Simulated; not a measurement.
Results of a calculation; reference values are marked as such.
Q: The plutonium ion Pu8+ is in [Rn]. Level of theory: scalar-relativistic Kohn-Sham, PBEsol, spin-polarised, spherical densities, finite nucleus; Fermi nuclear charge, rms radius of each element as measured or else 0.836 A^(1/3) + 0.57 fm (a radial shooting solver on a logarithmic mesh with Libxc functionals). Open shells are filled with parallel spins first. One electron is removed from 6p, 5d, 6s, 5p in turn, with full relaxation. Which removal costs least, and what does each cost?

A: 6p 128.41 eV; 6s 163.43 eV; 5d 238.35 eV; 5p 358.94 eV. The 6p electron leaves first.

Timing: 5 timed runs behind this took 0.31 to 0.33 s of wall time each (median 0.32 s), on one thread (processor not recorded).
